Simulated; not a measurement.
Q: Method: Dirac Kohn-Sham, PBE, spin-unpolarised, spherical densities, finite nucleus; open shells fill j = l - 1/2 first; Fermi nuclear charge, rms radius of each element as measured or else 0.836 A^(1/3) + 0.57 fm; computed with a radial shooting solver on a logarithmic mesh with Libxc functionals. Each species is in its NIST ground configuration. Rank Kr+, Rn+, Ne+, Xe+, Ar+ by Delta-SCF ionisation energy (eV), largest first.

A: Ne+ 43.217, Ar+ 28.577, Kr+ 24.888, Xe+ 21.222, Rn+ 19.061.

Time and hardware: 10 timed runs behind this took 0.04 to 0.16 s of wall time each (median 0.09 s), on one thread (processor not recorded).
